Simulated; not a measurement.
```yaml
crystal:
  periodic: [false, false, false]
  atoms:
    - {symbol: C, position_ang: [1.701856, -0.082515, 1.970534]}
    - {symbol: C, position_ang: [1.918519, 1.833993, -0.253062]}
    - {symbol: C, position_ang: [-0.189008, 1.775963, 1.837180]}
    - {symbol: C, position_ang: [-0.512000, 1.326627, -0.728971]}
    - {symbol: C, position_ang: [-0.891273, -1.185329, -2.324655]}
    - {symbol: C, position_ang: [-2.440728, -0.261603, 0.103184]}
    - {symbol: C, position_ang: [-0.646251, -2.410189, 0.157017]}
    - {symbol: C, position_ang: [0.944083, -0.829520, -0.494224]}
    - {symbol: Co, position_ang: [0.788487, 0.653261, 0.502352]}
    - {symbol: Co, position_ang: [-0.847137, -0.590967, -0.504322]}
    - {symbol: O, position_ang: [2.208013, -0.631258, 2.891149]}
    - {symbol: O, position_ang: [2.836762, 2.502067, -0.587565]}
    - {symbol: O, position_ang: [-0.724140, 2.471782, 2.334939]}
    - {symbol: O, position_ang: [-1.178558, 1.734262, -1.234610]}
    - {symbol: O, position_ang: [-1.035301, -1.444856, -3.593186]}
    - {symbol: O, position_ang: [-3.633184, -0.219161, 0.274760]}
    - {symbol: O, position_ang: [-0.636147, -3.460956, 0.635783]}
    - {symbol: O, position_ang: [2.054798, -1.515595, -0.833124]}
basis:
  gaussian: {orbitals: x2c-TZVPPall, fitting: {mean_field: def2-universal-jkfit}}
hamiltonian: {xc: {name: HSE06}}
scf: {omitted_lower_state_checks: [starts]}
```

```sh
$ dft run in.yaml --threads 2 --pin off --events-out ev --progress --plain --max-ram 22528MiB --backend cuda --devices 0, --max-vram 18GiB
```

Shortened log:

```
Functional definition: HSE06
1744 factors; integrals over basis functions are off by at most 9.1e-1 eV
1744 factors; integrals over basis functions are off by at most 1.8e-7 eV
mean field evaluation 1: about -100447.0884 eV, gradient 1.5e2 eV
mean field evaluation 2: about -99470.9523 eV, gradient 6.5e2 eV
mean field evaluation 4: about -100446.3866 eV, gradient 1.5e2 eV
mean field evaluation 8: about -100474.9294 eV, gradient 3.0e-1 eV
mean field -100474.92967991 eV, -3692.3855613833 hartree, gradient 1.3e-5 eV, S^2 0.000000; 0 other end points of the search recorded, 0 dependent functions left out
reference -100474.92973261 eV, -3692.3855633202 hartree; 83, 83 occupied and 541, 541 virtual orbitals, 1744 factors
Total energy: -100474.92973261 eV, -3692.3855633202 hartree
Relativity: scalar
Checks for a lower state left out: starts
```

It took 8.5 s on 2 threads of AMD EPYC 7R13 on a shared host and a share (18 GiB) of an NVIDIA H100 80GB HBM3, peak host memory 1.1 GiB.

DK, ANO-RCC and x2c sets are all-electron and run with scalar relativity unless a key says otherwise. HSE06 is defined as in plane-wave codes, on full-range PBE exchange. The restricted singlet is unstable towards broken spin symmetry in Hartree–Fock (as tested in another run); at RKS HSE06/x2c-TZVPPall this wasn't settled.
